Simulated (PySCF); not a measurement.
An unknown is described by computed data only.

Elements present: C, H and O. Monoisotopic mass: 112.0160 u.

* UV, strongest line: among the 8 lowest singlet transitions: S2 at 5.33 eV (232 nm, f = 0.369) [TDDFT CAM-B3LYP/def2-SVPD]
* 13C NMR: chemical shifts (computed TMS as zero) by class: 162.8 (1 C), 151.3 (1 C), 150.0 (1 C), 129.6 (1 C), 119.1 (1 C) ppm [GIAO PBE0/pcSseg-1]
* Dipole: 2.26 D [CAM-B3LYP/def2-SVPD]
* Polarisability: 68.5 au [CAM-B3LYP/def2-SVPD]
* Triplet: lowest triplet excitation (Tamm–Dancoff): 3.41 eV [TDA CAM-B3LYP/def2-SVPD]
* NMR, other nuclei: isotropic shieldings of nuclei other than C and H, by class: -65 (1 O), 28 (1 O), 136 (1 O) ppm [GIAO PBE0/pcSseg-1]
* UV, first state: lowest singlet excitation: 5.33 eV (233 nm, f = 0.002) [TDDFT CAM-B3LYP/def2-SVPD]
* Rotational structure: rotational constants A, B, C: 5.304, 1.646, 1.256 GHz [GFN2-xTB]

Gas-phase values; electronic properties from PySCF, density fitting. Levels stand in brackets. Isolated species at its GFN2-xTB geometry (one conformer only). NMR values are class means; diastereotopic atoms form classes of their own.

Q: Which formula fits the mass and the elements?

A: C5H4O3 (calculated 112.0160). No other formula that holds each of these elements comes within 0.0003 u with a fitting electron parity and a possible valence count.

Q: Propose a structure and show how it fits.

A: Numbering: `[O:1]=[C:2]([OH:3])[c:4]1[cH:5][cH:6][cH:7][o:8]1`. Its formula, C5H4O3, gives 4 degrees of unsaturation: 1 ring and 3 π bonds in the structure found (Kekulé form). 5 carbons fall into 5 classes; from least to most shielded: carboxylic acid carbon [C2] (162.8 ppm), aromatic CH next to a ring oxygen [C7] (151.3 ppm), substituted aromatic carbon [C4] (150.0 ppm), aromatic CH carbon [C5] (129.6 ppm), aromatic CH carbon [C6] (119.1 ppm). The other shieldings belong to: -65 ppm, acid carbonyl oxygen [O1]; 28 ppm, furan-type oxygen [O8]; 136 ppm, acid hydroxyl oxygen [O3]. S1 is mainly HOMO−1→LUMO (weight 0.90); the largest Löwdin shares of the orbital it empties are 0.70 on the acid carbonyl oxygen, 0.12 on the acid hydroxyl oxygen, 0.09 on the carboxylic acid carbon and 0.05 on the substituted aromatic carbon, of the orbital it fills 0.18 on the carboxylic acid carbon, 0.15 on an aromatic CH carbon, 0.14 on the acid carbonyl oxygen and 0.12 on the substituted aromatic carbon. The optimised geometry has point group Cs and is an asymmetric top. Structure: 2-furoic acid, `O=C(O)c1ccco1`. Computed isomers that give other values at the same levels: `O=C(O)c1ccoc1` (13C chemical shifts (computed TMS as zero) by class: 167.5 (1 C), 155.9 (1 C), 147.5 (1 C), 125.1 (1 C), 119.0 (1 C) ppm); `O=C[C@@H]1C=COC1=O` (13C chemical shifts (computed TMS as zero) by class: 198.8 (1 C), 173.9 (1 C), 152.2 (1 C), 114.3 (1 C), 63.0 (1 C) ppm); `O=COC1=CC(=O)C1` (13C chemical shifts (computed TMS as zero) by class: 184.7 (1 C), 178.4 (1 C), 161.5 (1 C), 130.4 (1 C), 53.7 (1 C) ppm). The assignments are read from this structure; whether some other isomer fits the data as well wasn't checked.

Shape of the structure used: `[O:1]=[C:2]([OH:3])[c:4]1[cH:5][cH:6][cH:7][o:8]1`: O1–C2–C4–C5 0°, H–O3–C2–O1 0°.

Wall-clock times with 12 atoms in the input: PBE0/pcSseg-1 NMR shielding (4 runs), 17 to 55 s each; TDDFT CAM-B3LYP/def2-SVPD, 24 s. They ran on one thread of AMD EPYC or Intel Xeon Platinum 8259CL (where recorded). Each time covers all that its run computed. Some hosts were shared, so the times are rough.
